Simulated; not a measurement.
The numbers below are computed, except where a source is named.
The americium ion Am19+, configuration [Xe] 4f14 5d8. Level of theory: scalar-relativistic Kohn-Sham, LB94 model potential, spin-polarised, spherical densities, finite nucleus; open shells are filled with parallel spins first (spin-orbit coupling, left out, can overturn this in heavy ions); Fermi nuclear charge, rms radius 5.9048 fm (a radial shooting solver on a logarithmic mesh with Libxc functionals).

Normalised radial functions P(r) = r R(r), r in bohr:

r         5s down  5p down    5d up
0.001029   0.1752   0.0068   0.0000
0.001351   0.2050   0.0105   0.0001
0.001759   0.2357   0.0160   0.0002
0.002309   0.2671   0.0244   0.0003
0.003006   0.2942   0.0368   0.0006
0.003914   0.3130   0.0550   0.0013
0.005138   0.3165   0.0823   0.0026
0.00669    0.2948   0.1200   0.0051
0.008781   0.2355   0.1730   0.0101
0.01143    0.1326   0.2392   0.0196
0.01489   -0.0170   0.3164   0.0371
0.01954   -0.2051   0.3948   0.0694
0.02545   -0.3790   0.4434   0.1228
0.0334    -0.4724   0.4218   0.2089
0.04349   -0.3913   0.2834   0.3248
0.05664   -0.0943   0.0090   0.4561
0.07434    0.3507  -0.3529   0.5535
0.0968     0.6529  -0.5993   0.5201
0.1271     0.4915  -0.4940   0.2594
0.1654    -0.1741   0.0394  -0.2038
0.2154    -0.8471   0.6850  -0.6629
0.2828    -0.7755   0.8340  -0.7576
0.3682     0.1948   0.1538  -0.2602
0.4833     1.2924  -0.9234   0.6286
0.6293     1.5433  -1.4695   1.2722
0.8195     1.0164  -1.2081   1.2907
1.076      0.3770  -0.5736   0.7951
1.401      0.0773  -0.1562   0.2963
1.838      0.0068  -0.0196   0.0559
2.394      0.0002  -0.0011   0.0050

5s down: eigenvalue -745.37 eV, 4 radial nodes at r = 0.0145, 0.0602, 0.156, 0.353 bohr, <r> = 0.611 bohr, 90 % of the charge inside 0.859 bohr. 5p down: eigenvalue -619.12 eV, 3 radial nodes at r = 0.0570, 0.163, 0.383 bohr, <r> = 0.680 bohr, 90 % of the charge inside 0.960 bohr. 5d up: eigenvalue -490.01 eV, 2 radial nodes at r = 0.149, 0.401 bohr, <r> = 0.761 bohr, 90 % of the charge inside 1.09 bohr.

Time and hardware: the calculation behind this took 0.33 s of wall time on one thread (processor not recorded).
